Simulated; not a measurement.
Sr XXII, configuration [Ne] 3s2 3p5. Method: Dirac Kohn-Sham, PBE, spin-unpolarised, spherical densities, point nucleus; open shells are shared between the two j in proportion to 2j + 1; speed of light set to 411.108 atomic units (3 times the physical value, a model run); computed with a radial shooting solver on a logarithmic mesh with Libxc functionals.

Normalised radial functions P(r) = r R(r) (large component), r in bohr:

| r | 2s1/2 | 2p3/2 |
|---|---|---|
| 0.002048 | 0.2824 | 0.0061 |
| 0.002562 | 0.3459 | 0.0094 |
| 0.003205 | 0.4216 | 0.0145 |
| 0.004009 | 0.5105 | 0.0224 |
| 0.004976 | 0.6092 | 0.0338 |
| 0.006225 | 0.7241 | 0.0516 |
| 0.007788 | 0.8492 | 0.0784 |
| 0.009666 | 0.9740 | 0.1166 |
| 0.01209 | 1.0979 | 0.1742 |
| 0.01513 | 1.2003 | 0.2575 |
| 0.01893 | 1.2582 | 0.3754 |
| 0.02349 | 1.2436 | 0.5311 |
| 0.02939 | 1.1206 | 0.7455 |
| 0.03677 | 0.8528 | 1.0192 |
| 0.04563 | 0.4342 | 1.3366 |
| 0.05709 | -0.1642 | 1.7031 |
| 0.07142 | -0.8836 | 2.0675 |
| 0.08936 | -1.6199 | 2.3653 |
| 0.1109 | -2.2022 | 2.5137 |
| 0.1387 | -2.5154 | 2.4532 |
| 0.1736 | -2.4320 | 2.1469 |
| 0.2154 | -2.0008 | 1.6637 |
| 0.2695 | -1.3540 | 1.0879 |
| 0.3372 | -0.7341 | 0.5832 |
| 0.4218 | -0.3048 | 0.2443 |
| 0.5236 | -0.0959 | 0.0790 |
| 0.655 | -0.0195 | 0.0169 |
| 0.8195 | -0.0024 | 0.0022 |
| 1.017 | -0.0002 | 0.0002 |
| 1.272 | 0.0000 | 0.0000 |

2s1/2: eigenvalue -2943.9 eV, 1 radial node at r = 0.0540 bohr, <r> = 0.175 bohr, 90 % of the charge inside 0.269 bohr. 2p3/2: eigenvalue -2756.3 eV, 0 radial nodes, <r> = 0.151 bohr, 90 % of the charge inside 0.244 bohr.

The run behind this took 0.09 s of wall time on one thread (processor not recorded).
